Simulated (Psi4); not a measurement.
The Psi4 input:
```
memory 2 GB

molecule {
-1 2
F    -0.84302752   -1.17072944   -0.50769894
As    0.01319427   -0.00551619    0.42391172
F     1.41634737   -0.12051314   -0.56435604
F    -0.62169883    1.31146860   -0.48228800
}

set {
  basis cc-pvdz
  reference uks
}

energy('blyp')
print_variables()
```

Task: What <S^2> does BLYP/cc-pVDZ (Psi4) give?

Result: 0.751

Task: Work out the nuclear repulsion energy, which depends only on the nuclear charges and the geometry in the input.

Result: 325.7080 Eh

A gas-phase anion may not be bound at this level; its electronic values, such as <S^2>, then depend on the basis.

The <S^2> belongs to the state on which the SCF converged, which isn't shown to be the lowest.
